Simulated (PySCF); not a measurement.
The aim was a calculation of AlCl3, charge +1, doublet, geometry from GFN2-xTB (such geometries of metal compounds can be far from the true shape) (a state made from the parent by changing its charge; the spin is typed, not shown lowest) with CASSCF(5,6)/STO-3G in PySCF.

PySCF was given this input:
```python
from pyscf import gto, scf, mcscf
import numpy

mol = gto.Mole()
mol.atom = '''
    Al    0.00334141   -0.00370421   -0.00955233
    Cl   -1.71409108   -1.08604039   -0.17534565
    Cl    0.07426887    1.90733811   -0.71055155
    Cl    1.63726701   -0.81846509    0.89320192
'''
mol.basis = 'sto-3g'
mol.charge = 1
mol.spin = 1
mol.verbose = 4
mol.build()

mf = scf.ROHF(mol)
mf.kernel()
mc = mcscf.CASSCF(mf, 5, 6)
mc.fix_spin_(ss=0.75)
mc.kernel()
occ = numpy.linalg.eigvalsh(mc.fcisolver.make_rdm1(mc.ci, mc.ncas, mc.nelecas))[::-1]
ss = mc.fcisolver.spin_square(mc.ci, mc.ncas, mc.nelecas)[0]
print('natural occupations', occ.round(4), ' <S^2>', round(ss, 4))
```

What the program printed (banner, timings and long lists left out):

```
number of NR cGTOs = 36
basis = sto-3g
ecp = {}

******** <class 'pyscf.scf.rohf.ROHF'> ********
method = ROHF
initial guess = minao
damping factor = 0
level_shift factor = 0
DIIS = <class 'pyscf.scf.diis.CDIIS'>
diis_start_cycle = 1
diis_space = 8
diis_damp = 0
SCF conv_tol = 1e-09
SCF conv_tol_grad = None
SCF max_cycles = 50
direct_scf = True
direct_scf_tol = 1e-13
num. doubly occ = 31  num. singly occ = 1
Set gradient conv threshold to 3.16228e-05
init E= -1602.2133677818
  HOMO = -0.539975163025112  LUMO = 0.0440595980893366  gap/eV = 15.89240
cycle= 1 E= -1602.56324120101  delta_E= -0.35  |g|= 0.338  |ddm|= 1.89
  HOMO = -0.546281168383319  LUMO = -0.0806597831079855  gap/eV = 12.67020
cycle= 2 E= -1602.6160774367  delta_E= -0.0528  |g|= 0.0588  |ddm|= 0.58
  HOMO = -0.554352606868061  LUMO = -0.0329347225008224  gap/eV = 14.18850
cycle= 3 E= -1602.61724180955  delta_E= -0.00116  |g|= 0.00846  |ddm|= 0.069
  HOMO = -0.55402981243938  LUMO = -0.0309438781388212  gap/eV = 14.23389
cycle= 4 E= -1602.61728806652  delta_E= -4.63e-05  |g|= 0.000981  |ddm|= 0.0162
  HOMO = -0.553948551013882  LUMO = -0.0310812003945357  gap/eV = 14.22795
cycle= 5 E= -1602.6172887849  delta_E= -7.18e-07  |g|= 0.000136  |ddm|= 0.00215
  HOMO = -0.553955530777625  LUMO = -0.031072849534548  gap/eV = 14.22836
cycle= 6 E= -1602.61728880099  delta_E= -1.61e-08  |g|= 2.13e-05  |ddm|= 0.0003
  HOMO = -0.553955661018126  LUMO = -0.0310737327992252  gap/eV = 14.22834
cycle= 7 E= -1602.61728880143  delta_E= -4.35e-10  |g|= 2.87e-06  |ddm|= 5.15e-05
  HOMO = -0.553955425474402  LUMO = -0.0310739608271624  gap/eV = 14.22833
Extra cycle  E= -1602.61728880144  delta_E= -6.82e-12  |g|= 8.77e-07  |ddm|= 5.91e-06
converged SCF energy = -1602.61728880144
Traceback (most recent call last):
  File "input.py", line 21, in <module>
  File "site-packages/pyscf/mcscf/mc1step.py", line 870, in kernel
  File "site-packages/pyscf/mcscf/casci.py", line 875, in check_sanity
  File "site-packages/pyscf/mcscf/casci.py", line 825, in ncore
AssertionError
```

Problem. Why isn't this the intended calculation, and what should change?

Solution. The numbers of orbitals and electrons are swapped; PySCF takes orbitals first. The run stops with an error: `AssertionError`. Mend: CASSCF(mf, 6, 5).
```diff
 mf.kernel()
-mc = mcscf.CASSCF(mf, 5, 6)
+mc = mcscf.CASSCF(mf, 6, 5)
 mc.fix_spin_(ss=0.75)
```
The mended run converges to -1602.65911 Eh.
